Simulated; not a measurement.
Calculated with an electronic-structure code (gas phase, PBE0-D4/def2-TZVP geometries, no zero-point term in ΔE). CBS: MP2 limit from def2 TZ/QZ plus the TZ coupled-cluster correction, frozen cores. This one scheme is used for every species. DFT in def2-TZVPP. def2 core potentials past Kr. For Sn outer-core shells are correlated without core-valence functions, which leaves a few kJ/mol of doubt a bond. One conformer a species, not always the lowest.

`[SiH3][NH][SnH3]` + `O=CO` → `O=C[O][SnH3]` + `N[SiH3]`  (ligand exchange at the Sn–N bond)

`[SiH3][NH][SnH3]`:

Cartesian coordinates in Å:
```
Si 1.048 -1.193 -0.444
N 0.052 0.177 -0.702
Sn -1.089 1.125 0.677
H 0.815 -2.264 -1.454
H 0.705 -1.717 0.907
H 2.509 -0.892 -0.467
H 0.119 0.655 -1.588
H -2.013 2.264 -0.193
H -0.087 1.898 1.827
H -2.059 -0.053 1.436
```

`O=CO`:

Z-matrix (Å, degrees):
```
C
O 1 1.194
O 1 1.335 2 125.1
H 1 1.099 2 125.1 3 -180.0
H 3 0.969 1 107.3 2 0.0
```

`O=C[O][SnH3]`:

```xyz
8

O     0.967   -1.385   -0.399
C     0.322   -1.375    0.628
O    -0.427   -0.379    1.000
Sn   -0.275    1.070   -0.449
H     0.317   -2.218    1.335
H    -0.910    0.465   -1.899
H     1.326    1.624   -0.504
H    -1.320    2.198    0.289
```

`N[SiH3]`:

Z-matrix (Å, degrees):
```
Si
N 1 1.720
H 1 1.486 2 107.9
H 1 1.494 2 116.0 3 -120.3
H 1 1.486 2 107.9 3 119.4
H 2 1.007 1 119.6 3 -168.6
H 2 1.007 1 119.6 3 49.2
```

```csv
species,LDA (SPW92) energy (Eh)
`[SiH3][NH][SnH3]`,-560.76965
`O=CO`,-188.42035
`O=C[O][SnH3]`,-403.56597
`N[SiH3]`,-345.64120
```

(1) Work out ΔE.

Largest T1 diagnostic among the species: 0.017.

Answers

(1) ΔE = (-403.56597) + (-345.64120) − (-560.76965) − (-188.42035) = -0.01717 Eh = -45.1 kJ/mol. CCSD(T)/CBS gives -42.2 kJ/mol.

From BLYP to BHLYP (50 % exact exchange), in def2-TZVPP and without D4, ΔE moves by +4.7 kJ/mol. At CCSD(T), def2-SVP lies +3.1 kJ/mol from the extrapolated value and def2-TZVPP +3.1 kJ/mol. Leaving LDA and LC-ωPBE aside and taking each functional with its dispersion term where it has one, the values, not all of them listed here, spread over 9.2 kJ/mol, from B97M-V to PBE-QIDH.

Wall-clock times of runs on species here (5 to 10 atoms): LC-wPBE/def2-TZVPP single point (4 runs), 0.7 to 4.2 s each; PBE0-D4/def2-TZVPP single point (4 runs), 0.6 to 4.9 s each; CCSD(T)/def2-SVP single point (4 runs), 0.3 to 6.5 s each; PBE0-D4/def2-TZVP relaxation (4 runs), 4 s to 1.9 min each; CCSD(T)/def2-TZVPP single point (4 runs), 3.6 s to 3.2 min each; PBE0-D4/def2-TZVP vibrational analysis (4 runs), 15 s to 3.2 min each. They ran on 2 to 4 threads of various AMD EPYC and Arm Neoverse processors. The hosts were shared, so the times are rough. The program was a development build.
